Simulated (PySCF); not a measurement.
Several species in one continuum solvent.

Computed with PySCF at CAM-B3LYP/def2-SVPD, non-relativistic, each on one gas-phase PBE0-D3(BJ)/def2-SVP geometry that isn't relaxed in the solvent. The solvent is an IEF-PCM continuum (Bondi radii, 1.10 Å for H, scaled by 1.2). Specific hydrogen bonds and non-electrostatic terms are outside this model. Spin–orbit coupling is left out although an atom past zinc is present.

Problem. Order them by E(solvent) − E(gas) in acetonitrile (ε = 35.69), most negative first (kcal/mol).
A. `[CH3:1]/[N:2]=[CH:3]/[CH2:4][N:5]([CH3:6])[GeH3:7]` with N2–C3–C4–N5 -15°, C3–C4–N5–C6 -78°
B. `[CH3:1][O:2][C:3](=[O:4])[SiH2:5][CH2:6][GeH3:7]` with C1–O2–C3–O4 -1°, O2–C3–Si5–C6 29°, C3–Si5–C6–Ge7 -56°
C. `[CH2:1]=[C:2]([O:3][SiH3:4])[C:5]([F:6])([F:7])[F:8]` with C1–C2–O3–Si4 139°

Solution. B (-4.8), A (-3.4), C (-1.9).

```json
{"SMILES": "COC(=O)[SiH2][CH2][GeH3]", "charge": "0", "ΔE (kcal/mol)": "-4.8", "polarisation term (kcal/mol)": "-5.7", "HOMO shift (eV)": "-0.12", "dipole gas (D)": "2.03", "dipole solvent (D)": "2.74", "atoms": "17", "lowest singlet, gas (eV)": "5.11", "lowest singlet, solvent (eV)": "5.23"}
{"SMILES": "C/N=C/C[N](C)[GeH3]", "charge": "0", "ΔE (kcal/mol)": "-3.4", "polarisation term (kcal/mol)": "-4.1", "HOMO shift (eV)": "-0.05", "dipole gas (D)": "2.12", "dipole solvent (D)": "2.87", "atoms": "19", "lowest singlet, gas (eV)": "5.06", "lowest singlet, solvent (eV)": "5.17"}
{"SMILES": "C=C(O[SiH3])C(F)(F)F", "charge": "0", "ΔE (kcal/mol)": "-1.9", "polarisation term (kcal/mol)": "-2.2", "HOMO shift (eV)": "+0.11", "dipole gas (D)": "1.46", "dipole solvent (D)": "1.78", "atoms": "13", "lowest singlet, gas (eV)": "6.76", "lowest singlet, solvent (eV)": "6.64"}
```

The polarisation term is half the interaction of the solute with the induced surface charges. Singlets are vertical TDDFT energies (frozen core, non-equilibrium response), the lowest in each medium.

Cost: 6 timed runs behind this (TDDFT CAM-B3LYP/def2-SVPD; inputs of 13 to 19 atoms) needed 39 s to 5.6 min of wall time each (median 1.8 min), on one thread of Arm Neoverse V1 or Arm Neoverse V2 (where recorded). Some hosts were shared with other jobs.
